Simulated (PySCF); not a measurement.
Aza analogues, biphenyl 2N. All species are isolated molecules in the gas phase. One relaxed conformer stands for each flexible species; it need not be the lowest. Strings in code marks are SMILES.

Quantity: electronic energy of isomers of C10H8N2 relative to `c1ccc(-c2ncccn2)cc1` (C–C–C–N torsion 180°), in eV.

Level 1: TPSSh-D3(BJ)/def2-TZVP // B3LYP-D3(BJ)/def2-SVP (PySCF)
Level 2: M06-2X/6-31G* // B3LYP-D3(BJ)/def2-SVP (PySCF)
Level 3: PBE/6-31G* // B3LYP-D3(BJ)/def2-SVP (PySCF)
Level 4: HF/6-31G* // B3LYP-D3(BJ)/def2-SVP (PySCF)

```csv
species,level 1,level 2,level 3,level 4
`c1ccc(-c2cncnc2)cc1` (C–C–C–C torsion 37°),0.154,0.173,0.179,0.212
`c1ccc(-c2ccncc2)nc1` (N–C–C–C torsion 1°),0.172,0.196,?,?
`c1cc(-c2ccncc2)ccn1` (C–C–C–C torsion 34°),0.236,0.264,?,0.342
```

### Question
Some entries are withheld; supply them.

### Answer

- `c1ccc(-c2ccncc2)nc1` (N–C–C–C torsion 1°), level 3: 0.173
- `c1ccc(-c2ccncc2)nc1` (N–C–C–C torsion 1°), level 4: 0.281
- `c1cc(-c2ccncc2)ccn1` (C–C–C–C torsion 34°), level 3: 0.252
